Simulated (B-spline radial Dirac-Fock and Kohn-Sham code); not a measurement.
## U¹⁷⁺: scattering cross sections and density moments

System: uranium as U¹⁷⁺ in the configuration [Xe] 4f14 5d7.

The run's input, task.json:

```json
{"items": [{
  "Z": 92,
  "q": 17,
  "cfg": [[1, 0, 2], [2, 0, 2], [2, 1, 6], [3, 0, 2], [3, 1, 6], [3, 2, 10], [4, 0, 2], [4, 1, 6], [4, 2, 10], [4, 3, 14], [5, 0, 2], [5, 1, 6], [5, 2, 7]],
  "A": 238,
  "rrms": 5.8571,
  "do": ["scatter"],
  "s": [0.0, 0.08, 0.1, 0.13, 0.16, 0.2, 0.24, 0.3, 0.37, 0.46, 0.58, 0.72, 0.89, 1.1, 1.37, 1.7, 2.11, 2.61, 3.24, 4.03, 5.0, 6.2, 7.69],
  "pz": [0, 0.1, 0.14, 0.2, 0.28, 0.4, 0.56, 0.79, 1.1, 1.6, 2.2, 3.1, 4.4, 6.2, 8.8, 12.0, 18.0, 25.0, 35.0, 49.0, 70.0],
  "hv_scatter": [1000, 5000, 8047.8, 10000, 20000, 30000, 50000, 100000]
}]}
```

Command: `python xray_run.py task.json out`

The computed values come from a radial B-spline solver: Dirac-Fock orbitals of the configuration average with a finite nucleus.

```
Sum of ⟨r⟩                          : 25.56 bohr
Sum of ⟨r²⟩                         : 14.65 bohr²
Sum of ⟨1/r⟩                        : 774.17 per bohr
Langevin diamagnetic susceptibility : -11.6 × 10⁻⁶ cm³/mol
Lamb shielding (α²/3)Σ⟨1/r⟩         : 13740 ppm
```

Coherent scattering is the Thomson cross section weighted by f₀², without anomalous dispersion; incoherent scattering is Klein-Nishina weighted by S. The Lamb formula is the non-relativistic shielding expression. Electron correlation is left out. A dash stands where the photon energy is too low for the approximation behind that column; near and below the binding energies the other columns are rough too.

```
hν (keV)  coherent (b)  incoherent (b)  incoherent per electron (b)
       1          3707               –                            –
       5          3047           3.603                       0.0480
  8.0478          2396           6.888                       0.0918
      10          2046           8.879                        0.118
      20          1028           16.59                        0.221
      30         610.5           21.30                        0.284
      50         297.7           26.46                        0.353
     100         98.05           29.35                        0.391
```
